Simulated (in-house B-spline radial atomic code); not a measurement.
Successive ionisation energies of americium; each step leads to the configuration of the next row (after the last: [Kr] 4d10 4f2). NIST's values go from ground level to ground level; the uncertainty of those that are theory runs from under 0.1 % in few-electron ions to several per cent in heavy many-electron ones. Computed with an all-electron radial atomic-structure program (B-spline basis): non-relativistic Hartree-Fock, average of the configuration, point nuclei.

This level leaves out relativity, spin-orbit splitting included, which matters for heavy ions.

| ion | configuration | ionisation energy (eV) | tabulated value (eV) | tabulated kind | computed minus tabulated (eV) | highest orbital | largest mean radius (bohr) |
| --- | --- | --- | --- | --- | --- | --- | --- |
| Am41+ | [Kr] 4d10 4f8 | 1965.5 | 1900 | tabulated theory | 65.5 | 4f | 0.33562 |
| Am42+ | [Kr] 4d10 4f7 | 2040.1 | 1980 | tabulated theory | 60.1 | 4f | 0.33414 |
| Am43+ | [Kr] 4d10 4f6 | ? | ? | tabulated theory | ? | ? | ? |
| Am44+ | [Kr] 4d10 4f5 | 2192.4 | 2160 | tabulated theory | 32.4 | 4f | 0.33119 |
| Am45+ | [Kr] 4d10 4f4 | ? | ? | tabulated theory | ? | ? | ? |
| Am46+ | [Kr] 4d10 4f3 | 2348.8 | 2320 | tabulated theory | 28.8 | 4f | 0.32824 |

(1) Fill in the row of Am43+.

(2) Fill in the row of Am45+.

Answers

(1) ionisation energy (eV): 2115.8; tabulated value (eV): 2070; computed minus tabulated (eV): 45.8; highest orbital: 4f; largest mean radius (bohr): 0.33267.

(2) ionisation energy (eV): 2270.1; tabulated value (eV): 2240; computed minus tabulated (eV): 30.1; highest orbital: 4f; largest mean radius (bohr): 0.32971.

Cost: 7 timed runs behind this took 0.07 to 0.18 s of wall time each (median 0.09 s), on one thread (processor not recorded).
